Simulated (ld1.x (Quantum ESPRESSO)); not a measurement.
The numbers below are computed, except where a source is named.
# Pseudopotentials across the periodic table

Generated with ld1.x 7.5 (TM, RRKJ, ultrasoft, PAW), atompaw 4.2 or ONCVPSP 4.0.1. The cutoff is in Ry: for ld1.x and atompaw files where the sum of valence levels is converged to 10 mRy in a Bessel basis, for ONCV files where the hardest occupied wave has 1 mHa per electron of residual kinetic energy. The error is the largest all-electron minus pseudo excitation energy over each file’s own test configurations (ionisations up to +4, promotions, holes and added fractions of an electron), all of which were solved. The labels leave out finer settings (local radius, basis sizes, second energies), which also bear on the numbers. Spin-polarised tests are not counted. The rows are a selection from randomly drawn settings: files with unsolved tests, undetermined cutoffs or missed reference levels are left out.

A true bound ghost makes a file unfit for plane-wave use even where its test errors are small: the radial tests pick states by their node count and pass the ghost by.

| element | potential | cutoff (Ry) | largest error (meV) | bound ghosts |
| --- | --- | --- | --- | --- |
| F | TM, PBEsol, scalar-relativistic, rc 0.60/1.25 (sp), local p, core correction no, reference 2s1.75 2p5.25 | 160 | +1333 | none |
| Cl | TM semilocal, LDA (PZ), scalar-relativistic, rc 1.00/1.55/1.35 (spd), local d, core correction yes, reference 3s2 3p5 | 120 | +247 | none |
| K | TM, PBE, scalar-relativistic, rc 3.45/4.20/3.60 (spd), local s, core correction yes, reference 4s1 4p0 | 6 | +21 | none |
| Cu | ultrasoft, PBE, scalar-relativistic, rc 2.45/1.15/1.15 (spd), local smoothed, core correction yes, reference 3p6 3d10 4s0.5 4p0.5 | 110 | -51 | none |
| Cd | PAW, revPBE, non-relativistic, rc 2.80/3.70/1.65 (spd), local smoothed, core correction yes, reference 4d10 5s2 5p0 | 40 | -680 | none |
| Eu | TM, PBE, scalar-relativistic, rc 2.40/2.35/2.00 (spd), local s, core correction yes, reference 5s2 5p6 5d0 6s0 6p0 | 21 | +4707 | none |
| Pa | RRKJ, PBE, scalar-relativistic, rc 3.05/2.65/4.10/1.80 (spdf), local s, core correction no, reference 5f2 6p6 6d1 7s2 7p0 | 60 | -316 | none |

(1) Fill in the row for S: ultrasoft, PBE, non-relativistic, rc 1.40/1.75 (sp), local smoothed, core correction yes, reference 3s2 3p4.

(2) Fill in the row for Po: TM, PBE, scalar-relativistic, rc 1.40/2.45/2.05 (spd), local s, core correction yes, reference 6s2 6p4.

Answers

(1) cutoff 21 Ry, largest error +86 meV, bound ghosts: none.

(2) cutoff 70 Ry, largest error -164 meV, bound ghosts: d.

Cost: 9 timed runs behind this took 0.83 to 4.7 s of wall time each (median 2.1 s), on one thread (processor not recorded).
